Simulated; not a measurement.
Pa48+, configuration [Kr] 4d7. Method: scalar-relativistic Kohn-Sham, PBE, spin-unpolarised, spherical densities, point nucleus; computed with a radial shooting solver on a logarithmic mesh with Libxc functionals.

Radial electron density D(r) = 4 pi r^2 rho(r):

r (bohr),D(r) (e/bohr)
0.001535,36.16
0.001745,42.09
0.001983,48.75
0.002236,55.63
0.002541,63.62
0.002888,72.20
0.003283,81.23
0.003731,90.49
0.00424,99.69
0.004819,108.5
0.005477,116.4
0.006225,123.0
0.007075,127.9
0.008042,130.6
0.00914,131.0
0.01039,129.1
0.01181,125.5
0.01342,121.1
0.01525,117.2
0.01733,115.3
0.0197,116.9
0.02239,123.1
0.02545,133.9
0.02892,147.8
0.03261,161.4
0.03706,172.9
0.04212,178.0
0.04788,174.9
0.05441,164.4
0.06185,151.0
0.07029,140.8
0.07989,139.1
0.0908,146.7
0.1032,158.1
0.1173,163.8
0.1333,155.5
0.1515,132.0
0.1722,101.5
0.1957,76.79
0.2224,66.27
0.2528,67.91
0.2873,71.29
0.3266,66.46
0.3712,51.50
0.4218,32.24
0.4756,16.86
0.5406,6.642
0.6144,1.998
0.6983,0.4456
0.7936,0.07113
0.902,0.007815
1.025,0.0005649

D(r) has 4 maxima, at r = 0.00878, 0.0428, 0.117, 0.290 bohr, and minima at 0.0176, 0.0768, 0.230 bohr, inside which lie 1.85, 10.93, 29.13 electrons.

The calculation behind this took 0.13 s of wall time on one thread (processor not recorded).
